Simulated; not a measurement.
Pr III, configuration [Xe] 4f3.

All-electron calculation, scalar-relativistic Kohn-Sham, PBE, spin-polarised, spherical densities, finite nucleus; open shells are filled with parallel spins first (spin-orbit coupling, left out, can overturn this in heavy ions); Fermi nuclear charge, rms radius 4.8919 fm. Program: a radial shooting solver on a logarithmic mesh with Libxc functionals.

Energy parts (Ry):
| part | energy |
|---|---|
| total | -18472.6270 |
| kinetic | 19617.4888 |
| electron-nucleus | -44763.3040 |
| Hartree | 7104.2848 |
| exchange-correlation | -431.0966 |

Orbitals (lengths in bohr, moments of r in powers of bohr):
| orbital | occ. | eigenvalue (Ry) | <r^2> |
|---|---|---|---|
| 1s down | 1 | -3074.057 | 0.0007896 |
| 1s up | 1 | -3074.057 | 0.0007896 |
| 2s up | 1 | -495.3111 | 0.01253 |
| 2s down | 1 | -495.3109 | 0.01253 |
| 2p up | 3 | -443.3104 | 0.01001 |
| 2p down | 3 | -443.3103 | 0.01001 |
| 3s up | 1 | -107.5877 | 0.08477 |
| 3s down | 1 | -107.5344 | 0.08471 |
| 3p up | 3 | -91.11453 | 0.08480 |
| 3p down | 3 | -91.06150 | 0.08472 |
| 3d up | 5 | -67.97805 | 0.07219 |
| 3d down | 5 | -67.93698 | 0.07210 |
| 4s up | 1 | -22.17750 | 0.4375 |
| 4s down | 1 | -22.02489 | 0.4371 |
| 4p up | 3 | -16.79818 | 0.4949 |
| 4p down | 3 | -16.64358 | 0.4944 |
| 4d up | 5 | -9.10431 | 0.6147 |
| 4d down | 5 | -8.94723 | 0.6147 |
| 5s up | 1 | -3.84614 | 2.530 |
| 5s down | 1 | -3.74083 | 2.572 |
| 5p up | 3 | -2.54204 | 3.441 |
| 5p down | 3 | -2.45980 | 3.520 |
| 4f up | 3 | -1.06829 | 1.725 |
| 4f down | 0 | -0.93193 | 1.918 |

The highest occupied level is 4f up at -14.535 eV. The density falls to 0.001 e/bohr^3 at r = 3.64 bohr.

Time and hardware: the calculation behind this took 0.22 s on one thread (processor not recorded).
